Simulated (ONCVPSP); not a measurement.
# LDA (Perdew-Zunger) ONCV dataset for phosphorus, scalar-relativistic all-electron reference.

ONCVPSP 4.0.1 was run on this input:

```
# ATOM AND REFERENCE CONFIGURATION
# atsym  z   nc   nv     iexc    psfile
  P 15.00    3    2        3      upf
#
#   n    l    f
    1    0    2.00
    2    0    2.00
    2    1    6.00
    3    0    2.00
    3    1    3.00
#
# PSEUDOPOTENTIAL AND OPTIMIZATION
# lmax
    1
#
#   l,   rc,      ep,       ncon, nbas, qcut
    0    1.20    0.00    3    7    5.30
    1    1.40    0.00    4    7    6.80
#
# LOCAL POTENTIAL
# lloc, lpopt,  rc(5),   dvloc0
    4    5    1.20    6.00
#
# VANDERBILT-KLEINMAN-BYLANDER PROJECTORs
# l, nproj, debl
    0    1    2.00
    1    2    2.30
#
# MODEL CORE CHARGE
# icmod, fcfact, rcfact
    0    0.00    0.00
#
# LOG DERIVATIVE ANALYSIS
# epsh1, epsh2, depsh
   -2.00    5.00    0.02
#
# OUTPUT GRID
# rlmax, drl
    6.00    0.01
#
# TEST CONFIGURATIONS
# ncnf
    4
# nvcnf
#   n    l    f
    2
    3    0    2.00
    3    1    2.00
#
    2
    3    0    2.00
    3    1    1.00
#
    2
    3    0    2.00
    3    1    0.00
#
    2
    3    0    0.00
    3    1    5.00
#
```

Command:

```bash
oncvpsp.x < P.dat > P.out
```

The program printed (shortened: citation, most of the input echo, consistency checks and plot data are left out):

```
ONCVPSP  (Optimized Norm-Conservinng Vanderbilt PSeudopotential)
scalar-relativistic version 4.0.1

#   n    l    f        energy (Ha)
    1    0    2.00    -7.6294344E+01
    2    0    2.00    -6.3628919E+00
    2    1    6.00    -4.5758330E+00
    3    0    2.00    -5.1526570E-01
    3    1    3.00    -2.0589404E-01

Reference configufation results
  iterations    26
  all-electron total energy (Ha)   -3.40787098D+02

Begin loop to  construct optimized pseudo wave functions
and semi-local pseudopoentials for all angular momenta

Calculating optimized projector #   1

 for l=   0

    Fraction of norm inside rc  0.151137
    Optimizing pswf for qcut=   5.30 a_B^-1,  ecut=  14.04 Ha
    Residual kinetic energy error=  9.16D-04 Ha

    Energy error per electron        Cutoff
         Ha          eV             Ha
         0.01000     0.27211        6.76
         0.00100     0.02721       11.82
         0.00010     0.00272       94.16
         0.00001     0.00027      182.95

   Wellstate for l =  1  n =  5
     eigenvalue =   2.0941
     asymptotic potential =   2.5941
     half-point radius =  3.8374

Calculating optimized projector #   1

 for l=   1

    Fraction of norm inside rc  0.154788
    Optimizing pswf for qcut=   6.80 a_B^-1,  ecut=  23.14 Ha
    Residual kinetic energy error=  1.45D-04 Ha

    Energy error per electron        Cutoff
         Ha          eV             Ha
         0.01000     0.27211        3.10
         0.00100     0.02721        5.00
         0.00010     0.00272       32.53
         0.00001     0.00027       73.47

Calculating optimized projector #   2

 for l=   1

    Fraction of norm inside rc  0.102146
    Optimizing pswf for qcut=   6.80 a_B^-1,  ecut=  23.14 Ha
    Residual kinetic energy error=  1.11D-02 Ha

    Energy error per electron        Cutoff
         Ha          eV             Ha
         0.01000     0.27211       24.08
         0.00100     0.02721       89.03
         0.00010     0.00272      106.37
         0.00001     0.00027      140.64

Construct Vanderbilt / Kleinmman-Bylander projectors

B matrix Hermiticity error, ll=   1
   1   2   -8.6436E-05

  Orthonormal projector coefficients -5.8180E+03  1.2191E+00

Pseudoatom total energy   -6.409878

Diagnostic tests using Vanderbilt-Kleinman-Bylander pseudopotentials
  1 or more projectors used as specified by nproj input data

   l    rcore       rmatch      e in        delta e   norm test  slope test

   0   1.2015364   1.2380176  -0.5152657  -0.0000782   0.9999073   1.0002487

   1   1.4037327   1.4463531  -0.2058940   0.0000036   1.0000320   1.0000230
   1   1.4037327   1.4463531   2.0941060   0.0000154   1.0001725   1.0001725

 Testing for bound ghosts
   n   l    E NL Schr. Eq   E Basis Diag.   E Cutoff

   1   0       -0.515344       -0.463970    128.32

       1                    -5722.599974    111.57  WARNING - GHOST(-)
   2   1       -0.205890       -0.154315    111.57

 Testing for highly-localized positive-energy ghosts
       l    <radius>/rc     E Basis Diag.   E Cutoff

       1        0.898403       38.057046    111.57  WARNING - GHOST(+)

       1        0.910686       68.937404    111.57  WARNING - GHOST(+)

Test configuration 0

   n   l     f        eae           eps        diff
   1   0  2.0000  -76.29434396
   2   0  2.0000   -6.36289195
   2   1  6.0000   -4.57583296
   3   0  2.0000   -0.51526570   -0.51534393   -7.82D-05
   3   1  3.0000   -0.20589404   -0.20589042    3.62D-06

    Total energies and differences
      AE_ref= -3.40787098D+02  AE_tst= -3.40787098D+02  dif=  0.00D+00
      PS_ref= -6.40987823D+00  PS_tst= -6.40987823D+00  dif=  2.66D-15
      PSP excitation error= -2.66D-15

Test configuration 1

   n   l     f        eae           eps        diff
   1   0  2.0000  -76.69295699
   2   0  2.0000   -6.75328479
   2   1  6.0000   -4.96705400
   3   0  2.0000   -0.85719382   -0.85673424    4.60D-04
   3   1  2.0000   -0.52574986   -0.52536094    3.89D-04

    Total energies and differences
      AE_ref= -3.40787098D+02  AE_tst= -3.40426191D+02  dif=  3.61D-01
      PS_ref= -6.40987823D+00  PS_tst= -6.04908415D+00  dif=  3.61D-01
      PSP excitation error=  1.13D-04

Test configuration 2

   n   l     f        eae           eps        diff
   1   0  2.0000  -77.18446345
   2   0  2.0000   -7.22738390
   2   1  6.0000   -5.44280160
   3   0  2.0000   -1.25008544   -1.24767161    2.41D-03
   3   1  1.0000   -0.89653298   -0.89445351    2.08D-03

    Total energies and differences
      AE_ref= -3.40787098D+02  AE_tst= -3.39718786D+02  dif=  1.07D+00
      PS_ref= -6.40987823D+00  PS_tst= -5.34270891D+00  dif=  1.07D+00
      PSP excitation error=  1.14D-03

Test configuration 3

   n   l     f        eae           eps        diff
   1   0  2.0000  -77.75955221
   2   0  2.0000   -7.77419296
   2   1  6.0000   -5.99221676
   3   0  2.0000   -1.68119213   -1.67372675    7.47D-03

    Total energies and differences
      AE_ref= -3.40787098D+02  AE_tst= -3.38620181D+02  dif=  2.17D+00
      PS_ref= -6.40987823D+00  PS_tst= -4.24813417D+00  dif=  2.16D+00
      PSP excitation error=  5.17D-03

Test configuration 4

   n   l     f        eae           eps        diff
   1   0  2.0000  -76.40126498
   2   0  2.0000   -6.46850140
   2   1  6.0000   -4.68009493
   3   1  5.0000   -0.24498917   -0.24481638    1.73D-04

    Total energies and differences
      AE_ref= -3.40787098D+02  AE_tst= -3.40157349D+02  dif=  6.30D-01
      PS_ref= -6.40987823D+00  PS_tst= -5.78038857D+00  dif=  6.29D-01
      PSP excitation error=  2.59D-04
```

Note: ghosts flagged at negative energy: p at -155719.9 eV; GHOST(+) flags only above 600 eV. A true bound ghost makes a file unfit for plane-wave use.

The run took about 2 s on one core of a shared server CPU.
